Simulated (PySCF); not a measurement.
Orbital gap (eV) of eight halogen compounds: PBE beside PBE0, computed with PySCF for isolated molecules in the bases named; differences from unrounded values. The eight are the first of their class met in an unordered collection, after screening for sound electronic states; none was chosen by its value. Each molecule has one DFT geometry for both levels.

```json
[
 {"molecule": "1-bromocyclobutene (C4H5Br), SMILES C1CCC=1Br", "basis": "def2-TZVP", "PBE0": "6.92", "PBE": "4.83", "difference": "-2.09"},
 {"molecule": "C₄H₄ClF, SMILES ClC(C)=C=CF", "basis": "def2-TZVP", "PBE0": "6.97", "PBE": "4.81", "difference": "-2.17"},
 {"molecule": "C₄H₆F₂, SMILES F[C@H]1C[C@@H](F)C1", "basis": "def2-TZVP", "PBE0": "10.02", "PBE": "7.52", "difference": "-2.50"},
 {"molecule": "C4H6F2, SMILES C1[C@H](F)[C@@H](F)C1", "basis": "def2-TZVP", "PBE0": "9.93", "PBE": "7.41", "difference": "-2.52"},
 {"molecule": "(E)-1-bromo-2-chloroprop-1-ene (C3H4BrCl), SMILES C/C(=C\\Br)Cl", "basis": "def2-TZVP", "PBE0": "6.58", "PBE": "4.49", "difference": "-2.08"},
 {"molecule": "C₅H₇F, SMILES C1[C@@H]([C@@H](C=1)C)F", "basis": "def2-TZVP", "PBE0": "7.51", "PBE": "5.31", "difference": "-2.20"},
 {"molecule": "C₄H₃ClF₂, SMILES CC(Cl)=C=C(F)F", "basis": "def2-TZVP", "PBE0": "6.74", "PBE": "4.49", "difference": "-2.25"},
 {"molecule": "(1E)-1-chloro-1-fluorobuta-1,3-diene (C₄H₄ClF), SMILES C(=C)/C=C(\\F)Cl", "basis": "def2-TZVP", "PBE0": "5.55", "PBE": "3.64", "difference": "-1.91"}
]
```

PBE lies below PBE0 in 8 and above it in 0 of the eight; the mean signed difference is -2.21 and the largest -2.52 eV.
